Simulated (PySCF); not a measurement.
`C=C[C@H]([SiH3])C[SiH2]C[SiH3]`: 4 charge schemes on one density

Species: C₅H₁₆Si₃.
Geometry (GFN2-xTB, Å), atoms numbered from 1 in this order:
```
atom  x, y, z in Å
C1    -3.3645   -0.2623    1.4350
C2    -2.3116   -0.4247    0.6528
C3    -1.4740    0.6789    0.1094
Si4   -1.8894    0.9187   -1.7444
C5     0.0185    0.4606    0.3838
Si6    0.8277   -1.1258   -0.2835
C7     2.6956   -1.0312    0.0614
Si8    3.6297    0.4056   -0.7517
H9    -3.6865    0.7158    1.7558
H10   -3.9518   -1.0932    1.7880
H11   -2.0127   -1.4181    0.3464
H12   -1.7718    1.6070    0.6164
H13   -0.9348    1.8672   -2.3235
H14   -3.2464    1.4642   -1.8324
H15   -1.8370   -0.3532   -2.4638
H16    0.5665    1.3161   -0.0189
H17    0.1721    0.4881    1.4679
H18    0.3042   -2.3261    0.3907
H19    0.6038   -1.2611   -1.7293
H20    2.8586   -0.9918    1.1387
H21    3.1428   -1.9669   -0.2727
H22    3.2047    1.6840   -0.1739
H23    3.3750    0.4148   -2.1938
H24    5.0696    0.2531   -0.5175
```

Density: PBE0/pcSseg-1 (PySCF); schemes: Mulliken, IAO, Hirshfeld and ESP-fitted. The structure is a single GFN2-xTB conformer in the gas phase; no vibrational or solvent corrections.

**Question.** Atoms with like bonding are taken together and averaged. Do the Mulliken, IAO, Hirshfeld and ESP-fitted schemes agree on where the charge is highest?

**Answer.** All schemes agree: Mulliken Si6 (+0.635); IAO Si6 (+0.744); Hirshfeld Si6 (+0.336); ESP-fitted Si6 (+0.503).

**Question.** At which atom do the 4 schemes differ most?

**Answer.** At C7: from -0.854 (Mulliken) to -0.246 e (Hirshfeld), 0.608 e apart.

**Question.** Do the Mulliken, IAO, Hirshfeld and ESP-fitted schemes agree on where the charge is lowest?

**Answer.** All schemes agree: Mulliken C7 (-0.854); IAO C7 (-0.820); Hirshfeld C7 (-0.246); ESP-fitted C7 (-0.524).

**Question.** Give the atomic charges in each scheme.

**Answer.** In e; atoms taken as equivalent share a row and are averaged (×n: the atom named and its like, n in all):

```json
{"atom": "C1", "environment": "terminal =CH2 carbon", "Mulliken": "-0.134", "IAO": "-0.332", "Hirshfeld": "-0.109", "ESP-fitted": "-0.480"}
{"atom": "C2", "environment": "alkene CH carbon", "Mulliken": "-0.214", "IAO": "-0.130", "Hirshfeld": "-0.040", "ESP-fitted": "-0.070"}
{"atom": "C3", "environment": "sp3 carbon bound to silicon", "Mulliken": "-0.489", "IAO": "-0.356", "Hirshfeld": "-0.103", "ESP-fitted": "-0.090"}
{"atom": "Si4", "environment": "SiH3 silicon", "Mulliken": "+0.518", "IAO": "+0.593", "Hirshfeld": "+0.306", "ESP-fitted": "+0.285"}
{"atom": "C5", "environment": "sp3 carbon bound to silicon", "Mulliken": "-0.482", "IAO": "-0.530", "Hirshfeld": "-0.156", "ESP-fitted": "-0.398"}
{"atom": "Si6", "environment": "SiH2 silicon", "Mulliken": "+0.635", "IAO": "+0.744", "Hirshfeld": "+0.336", "ESP-fitted": "+0.503"}
{"atom": "C7", "environment": "sp3 carbon bound to silicon", "Mulliken": "-0.854", "IAO": "-0.820", "Hirshfeld": "-0.246", "ESP-fitted": "-0.524"}
{"atom": "Si8", "environment": "SiH3 silicon", "Mulliken": "+0.481", "IAO": "+0.604", "Hirshfeld": "+0.312", "ESP-fitted": "+0.461"}
{"atom": "H9", "environment": "vinylic hydrogen", "Mulliken": "+0.106", "IAO": "+0.143", "Hirshfeld": "+0.043", "ESP-fitted": "+0.187"}
{"atom": "H10", "environment": "vinylic hydrogen", "Mulliken": "+0.114", "IAO": "+0.151", "Hirshfeld": "+0.045", "ESP-fitted": "+0.184"}
{"atom": "H11", "environment": "vinylic hydrogen", "Mulliken": "+0.126", "IAO": "+0.139", "Hirshfeld": "+0.040", "ESP-fitted": "+0.135"}
{"atom": "H12", "environment": "methine hydrogen", "Mulliken": "+0.141", "IAO": "+0.142", "Hirshfeld": "+0.041", "ESP-fitted": "+0.113"}
{"atom": "H13/H14/H15", "environment": "Si–H hydrogen", "Mulliken": "-0.077", "IAO": "-0.117", "Hirshfeld": "-0.077", "ESP-fitted": "-0.078"}
{"atom": "H16", "environment": "methylene hydrogen", "Mulliken": "+0.158", "IAO": "+0.144", "Hirshfeld": "+0.036", "ESP-fitted": "+0.119"}
{"atom": "H17", "environment": "methylene hydrogen", "Mulliken": "+0.150", "IAO": "+0.147", "Hirshfeld": "+0.038", "ESP-fitted": "+0.136"}
{"atom": "H18", "environment": "Si–H hydrogen", "Mulliken": "-0.074", "IAO": "-0.126", "Hirshfeld": "-0.082", "ESP-fitted": "-0.139"}
{"atom": "H19", "environment": "Si–H hydrogen", "Mulliken": "-0.052", "IAO": "-0.128", "Hirshfeld": "-0.079", "ESP-fitted": "-0.112"}
{"atom": "H20", "environment": "methylene hydrogen", "Mulliken": "+0.170", "IAO": "+0.162", "Hirshfeld": "+0.043", "ESP-fitted": "+0.140"}
{"atom": "H21", "environment": "methylene hydrogen", "Mulliken": "+0.172", "IAO": "+0.165", "Hirshfeld": "+0.043", "ESP-fitted": "+0.144"}
{"atom": "H22/H23/H24", "environment": "Si–H hydrogen", "Mulliken": "-0.080", "IAO": "-0.121", "Hirshfeld": "-0.079", "ESP-fitted": "-0.120"}
```

Mean size of the charges over all atoms: IAO 0.261 e, Mulliken 0.231 e, ESP-fitted 0.201 e, Hirshfeld 0.107 e. Each set sums to the total charge, 0, to within 0.001 e. The IAO scheme counts the electrons in orthogonalised intrinsic atomic orbitals, a minimal basis polarised so that it spans the occupied orbitals exactly. The Mulliken scheme counts on each atom the diagonal of the density matrix times the overlap matrix over that atom's basis functions.

**Question.** Sum the charges by element.

**Answer.** 
```tsv
element	atoms	Mulliken	IAO	Hirshfeld	ESP-fitted
C	5	-2.173	-2.167	-0.653	-1.563
Si	3	+1.634	+1.941	+0.953	+1.249
H	16	+0.540	+0.227	-0.300	+0.314
```

**Question.** How many electrons does the IAO scheme count on Si6?

**Answer.** Z − q = 14 − (+0.744) = 13.256.

**Question.** How closely do the schemes follow one another over all atoms?

**Answer.** Correlation coefficient and root-mean-square difference: Mulliken with IAO 0.98, 0.071 e; IAO with Hirshfeld 0.96, 0.208 e; IAO with ESP-fitted 0.95, 0.127 e; Mulliken with Hirshfeld 0.92, 0.194 e; Hirshfeld with ESP-fitted 0.91, 0.133 e; Mulliken with ESP-fitted 0.89, 0.147 e.

Cost: the PBE0/pcSseg-1 NMR shielding run behind this (24 atoms in its input) took 1.8 min (wall time) on one thread of Arm Neoverse N1, with a peak memory of 1.1 GiB. The host was shared with other jobs, which can slow a run.
